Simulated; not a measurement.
Q: Ionisation of the fermium ion Fm+, [Rn] 5f12 7s1, to [Rn] 5f12 as the strength of local exchange is varied. Calculated with a radial shooting solver on a logarithmic mesh with Libxc functionals: scalar-relativistic Kohn-Sham, Slater X-alpha exchange (alpha = 2/3 is LDA exchange), no correlation, spin-polarised, spherical densities, finite nucleus; open shells are filled with parallel spins first (spin-orbit coupling, left out, can overturn this in heavy ions); Fermi nuclear charge, rms radius 5.89 fm (estimated from 0.836 A^(1/3) + 0.57 fm).

alpha  E(Fm+) (hartree)  exchange (hartree)  IE (eV)  -e of the level emptied (eV)  <r> of it (bohr)
0.667       -34665.3898           -523.2311   12.322                    9.500 (7s)             3.507
0.761       -34739.9255           -598.3365   12.926                   10.137 (7s)             3.433
0.9         -34850.4554           -710.0085   13.849                   11.118 (7s)             3.330
1.037       -34959.7585           -820.7864   14.792                   12.130 (7s)             3.234
x           -34678.0647           -535.9914   12.424                    9.607 (7s)             3.494

Which alpha was used in the last row?

A: alpha = 0.683. NIST Atomic Spectra Database: 12.4 +/- 0.4 eV (semi-empirical). The Delta-SCF value meets it near alpha = 0.68. Open shells are spherical and high-spin; term and fine-structure splittings are not resolved. Spin-orbit splitting is averaged out at the scalar-relativistic level.

Run times: 10 timed runs behind this needed 0.41 to 0.43 s of wall time each (median 0.42 s), on one thread (processor not recorded).
